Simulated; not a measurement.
Reactions of `C[O][InH][O]C`.

Gas-phase electronic energies from the program, PBE0-D4/def2-TZVP geometries. CCSD(T)/CBS is the MP2 limit (def2-TZVPP, def2-QZVPP) plus CCSD(T) − MP2 in def2-TZVPP, frozen cores. This one scheme is used for every species, atoms too. DFT in def2-TZVPP. B3LYP here is the variant with VWN-RPA as its local correlation; programs differ in this. Open shells (•) are unrestricted, without spin–orbit coupling. Spin–orbit coupling would lower the free atoms: a little for C, O; strongly for In. Elements past krypton have def2 core potentials. For Br, In outer-core shells are correlated without core-valence functions, so the limit isn't a true one: a few kJ/mol of doubt a bond, and 10 to 20 or more in all where bonds break to atoms. Scalar relativity is left out up to krypton. Each species was taken in one conformer, which may not be the lowest.

```
                                                  reaction  B3LYP-D4 (kJ/mol)  PBE-D4 (kJ/mol)  r2SCAN-D4 (kJ/mol)  ωB97M-V (kJ/mol)
                  `C[O][InH][O]C` → `C[O][InH]`• + `C[O]`•                297              305                 298               323
        `C[O][InH][O]C` + `C#N` → `C[O][InH][C]#N` + CH₃OH                -16              -16                 -15               -24
                  `C[O][InH][O]C` → `C[CH2][In]([OH])[OH]`               -126             -134                -132              -133
                    `C[O][InH][O]C` → `C[O][InH2]` + `C=O`                121              127                 135               125
`C[O][InH][O]C` + `COC(O)S` → `C[O][In]([O]C)[O]C` + `OCS`                -34              -30                 -28               -26
 `C[O][InH][O]C` + `C#CCC#N` → `C[O][InH][C]#N` + `C#CCOC`                 39               42                  40                31
                    `C[O][InH][O]C` → H• + `C[O][In][O]C`•                285              270                 282               306
                `C[O][InH][O]C` → 2 C• + 7 H• + In• + 2 O•               4113             4206                4138              4138
      `C[O][InH][O]C` + `[SiH3]`• → `C[O][In][O]C`• + SiH₄               -115             -112                -104              -101
           `C[O][InH][O]C` + HBr → `C[O][InH][Br]` + CH₃OH               -118             -116                -119              -121
```

Problem. Give the CCSD(T)/CBS values in the same order. (Estimate.)

Solution. The calculation gave: 347, -17, -146, 136, -42, 39, 311, 4153, -96, -118 kJ/mol.

Largest T1 diagnostic: 0.022, for `C[O][In][O]C`•.

Wall-clock times of runs on species here (2 to 16 atoms): PBE-D4/def2-TZVPP single point (19 runs), 0.35 to 6 s each on 2 to 4 threads, plus one NVIDIA H100 GPU for 2 of the runs; B3LYP-D4/def2-TZVPP single point (19 runs), 0.35 to 6.5 s each on 2 to 4 threads, plus one NVIDIA H100 GPU for 2 of the runs; MP2/def2-QZVPP single point (13 runs), 4 to 41 s each on 2 to 4 threads, plus one NVIDIA H100 GPU for 2 of the runs; PBE0-D4/def2-TZVP vibrational analysis (18 runs), 3.5 s to 3.9 min each on 2 to 4 threads, plus one NVIDIA H100 GPU for 2 of the runs. They ran on various AMD EPYC, Arm Neoverse and Intel Xeon processors (where recorded). Some hosts and some GPUs were shared with other jobs. The program was a development build.
